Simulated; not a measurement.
Results of a calculation; reference values are marked as such.
All-electron atom: Co+ in [Ne] 3s1 3p6 3d8 4f1 (not the ground configuration).

Level of theory: non-relativistic Kohn-Sham, r2SCAN, spin-polarised, spherical densities, point nucleus; open shells are filled with parallel spins first; meta-GGA in the generalised Kohn-Sham scheme (a radial shooting solver on a logarithmic mesh with Libxc functionals).

Energy parts (eV):
part                      energy
total                 -37507.983
kinetic                37479.720
electron-nucleus      -88991.653
Hartree                15595.250
exchange-correlation   -1591.300

Orbitals (lengths in bohr, moments of r in powers of bohr; r(90%) holds 90 % of the orbital's charge):
\begin{tabular}{lrrrr}
orbital & occ. & eigenvalue (eV) & <r> & r(90%) \\ \hline
1s up & 1 & -7562.128 & 0.05691 & 0.101 \\
1s down & 1 & -7561.515 & 0.05692 & 0.101 \\
2s up & 1 & -910.7046 & 0.2583 & 0.400 \\
2s down & 1 & -908.8026 & 0.2581 & 0.399 \\
2p up & 3 & -791.6034 & 0.2261 & 0.370 \\
2p down & 3 & -789.9601 & 0.2259 & 0.369 \\
3s up & 1 & -122.5474 & 0.7791 & 1.17 \\
3p up & 3 & -86.2533 & 0.8138 & 1.25 \\
3p down & 3 & -81.0470 & 0.8239 & 1.27 \\
3d up & 5 & -26.8478 & 0.9740 & 1.66 \\
3d down & 3 & -22.6348 & 1.031 & 1.79 \\
4f up & 1 & -2.4328 & 8.995 & 12.9 \\
\end{tabular}

The highest occupied level is 4f up at -2.433 eV. The density falls to 0.001 e/bohr^3 at r = 3.01 bohr. The spin density at the nucleus is 81.70 e/bohr^3 (1s 1.11, 2s -0.51, 3s 81.10), a Fermi contact field of 4.28e+03 T. Spin moment in Bohr magnetons: 4. Virial ratio -V/T = 2.00075. The electron density at the nucleus is 1.329e+04 e/bohr^3.

Empty levels of this run are not shown, since the potential may be unsettled where no density lies.

The run behind this took 0.22 s of wall time on one thread (processor not recorded).
